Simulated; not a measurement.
An input meant for cis-Hf(H2O)2Br4 (HfBr₄O₂H₄) (charge 0, singlet; scaled by 1.05).

```yaml
crystal:
  periodic: [false, false, false]
  atoms:
    - {symbol: Br, position_ang: [-0.383948, 0.012915, -3.274772]}
    - {symbol: Br, position_ang: [-3.275446, -0.022695, -0.380434]}
    - {symbol: Br, position_ang: [-0.158178, 2.632468, -0.125128]}
    - {symbol: Br, position_ang: [-0.118124, -2.632835, -0.150127]}
    - {symbol: Hf, position_ang: [-0.637156, -0.001642, -0.636144]}
    - {symbol: O, position_ang: [-0.433212, -0.012167, 1.804455]}
    - {symbol: O, position_ang: [1.803853, 0.015429, -0.435404]}
    - {symbol: H, position_ang: [-0.709992, -0.849234, 2.314483]}
    - {symbol: H, position_ang: [-0.721809, 0.816138, 2.322165]}
    - {symbol: H, position_ang: [2.310198, 0.853431, -0.716072]}
    - {symbol: H, position_ang: [2.323814, -0.811829, -0.723012]}
basis:
  gaussian: {orbitals: def2-SVPD}
magnetization: {spin_polarized: true, initial_magnetization: 3}
hamiltonian: {xc: {name: B3LYP}, dispersion: d3bjatm, pseudopotentials: {relativity: none}}
scf: {lower_state_search: off}
output: {forces: true}
```

```sh
$ dft run in.yaml --threads 4 --pin off --events-out ev --progress --plain --max-ram 4787MiB
```

Output, abridged:

```
Error: a molecule whose nuclei and cores have a total charge of 172 cannot have a net charge of 0 together with 3 unpaired electrons
```

In this input the number of unpaired electrons doesn't fit the electron count. The input was rejected before any iteration.

Time and hardware: the calculation behind this (11 atoms in its input) lasted 0.05 s of wall time on 4 threads of Arm Neoverse V1. The host was shared, so the time is rough. The program was a development build.
